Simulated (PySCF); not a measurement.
# Identify the compound

An unknown has the formula C5H10OSi. Its calculated NMR data are:

¹H NMR (500 MHz, computed): δ 7.27 (m, 1H), 7.22 (m, 1H), 5.75 (m, 1H), 5.74 (m, 1H), 5.66 (m, 1H), 5.13 (d, 2H), 3.71 (s, 3H).

¹³C{¹H} NMR (computed): δ 160.1 (CH), 146.1 (CH), 132.6 (CH), 129.7 (CH2), 52.8 (CH3).

Calculated, not measured (PySCF): structure optimised with GFN2-xTB, σ from GIAO-PBE0/pcSseg-1. Relativity neglected, a single conformation, fast rotation and ring inversion assumed for equivalent nuclei, in vacuum.

Scale: ¹H, ¹³C against TMS (reference shieldings calculated alike).

**Question.** Which candidate is it?
A. C/C=C\C=C/O[SiH3]
B. CC#CC[SiH2]OC
C. C=C/C=C\[SiH2]OC
D. C[C@@H]1OC=C[Si@H]1C
E. C=CO/C([SiH3])=C/C
F. [SiH3]OC[C@]12C[C@H]1C2

**Answer.** C. 

- The formula gives 2 degrees of unsaturation (no ring in the answer).
- 5 carbon signals for 5 carbons: no two carbons are equivalent.
- Carbon types of the structure: 3 × CH, 1 × CH2, 1 × CH3, leaving 2 H on heteroatoms.
- δC 160.1, 146.1, 132.6: alkene CH; as expected for a trigonal carbon in a double bond.
- δC 129.7: terminal =CH2 carbon; an sp2 carbon of a C=C bond.
- δC 52.8: methyl carbon bonded to O; deshielded by the electronegative neighbour.
- δH 7.27, 7.22, 5.75: hydrogen on an alkene CH; attached to an sp2 carbon and in the plane of the double bond.
- δH 5.74, 5.66: hydrogen on a terminal =CH2 carbon; a vinylic proton, deshielded by the sp2 carbon and the C=C anisotropy.

The others: C/C=C\C=C/O[SiH3] would give 6 signals for carbon-bound and other non-exchanging H, not 7; CC#CC[SiH2]OC would give 4 signals for carbon-bound and other non-exchanging H, not 7; C=CO/C([SiH3])=C/C would give 6 signals for carbon-bound and other non-exchanging H, not 7; [SiH3]OC[C@]12C[C@H]1C2 would give 4 carbon signals, not 5; C[C@@H]1OC=C[Si@H]1C would give 6 signals for carbon-bound and other non-exchanging H, not 7.

Shifts are as computed. Against solution values, carbons near 30 ppm lie about +3 ppm off and those near 130 ppm about +5 ppm. Of 1211 compounds with measured shifts, 218 miss one by over three times the rms of a fit or turn the order of signals round; such compounds aren't used in these exercises. Multiplicities follow the n + 1 count of equivalent neighbours, as no J values were calculated; m marks all less simple cases, F and P coupling included.

Run times: 6 timed runs behind this (PBE0/pcSseg-1 NMR shielding; inputs of 17 atoms) needed 24 to 89 s of wall time each (median 27 s), on one thread of various AMD EPYC and Arm Neoverse processors (where recorded). Some hosts were shared with other jobs, which can slow a run.
